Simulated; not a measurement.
Ts, configuration [Rn] 5f14 6d(3/2: 4, 5/2: 6) 7s2 7p5 (a chosen configuration; the ground configuration is not known). Method: Dirac Kohn-Sham, LDA (Slater exchange, Perdew-Wang correlation), spin-unpolarised, spherical densities, finite nucleus; open shells fill j = l - 1/2 first; Fermi nuclear charge, rms radius 6.13 fm (estimated from 0.836 A^(1/3) + 0.57 fm); computed with a radial shooting solver on a logarithmic mesh with Libxc functionals.

Spin-orbit splittings of the eigenvalues, e(l+1/2) - e(l-1/2), with zeta = 2 splitting/(2l+1) and mean radii in bohr:

| shell | occ. | splitting (eV) | zeta (eV) | <r> j=l-1/2 | <r> j=l+1/2 |
|---|---|---|---|---|---|
| 2p | 6 | 14010 | 9340 | 0.02802 | 0.04238 |
| 3p | 6 | 3414 | 2276 | 0.09032 | 0.1159 |
| 3d | 10 | 547.6 | 219.1 | 0.09852 | 0.1053 |
| 4p | 6 | 987.6 | 658.4 | 0.2061 | 0.2523 |
| 4d | 10 | 150.9 | 60.38 | 0.2431 | 0.2550 |
| 4f | 14 | 45.08 | 12.88 | 0.2337 | 0.2392 |
| 5p | 6 | 293.4 | 195.6 | 0.4188 | 0.5072 |
| 5d | 10 | 40.02 | 16.01 | 0.5307 | 0.5558 |
| 5f | 14 | 9.165 | 2.619 | 0.6201 | 0.6346 |
| 6p | 6 | 68.64 | 45.76 | 0.8668 | 1.081 |
| 6d | 10 | 6.278 | 2.511 | 1.309 | 1.398 |
| 7p | 5 | 7.599 | 5.066 | 2.217 | 3.172 |

Run time: the run behind this took 0.16 s on one thread (processor not recorded).
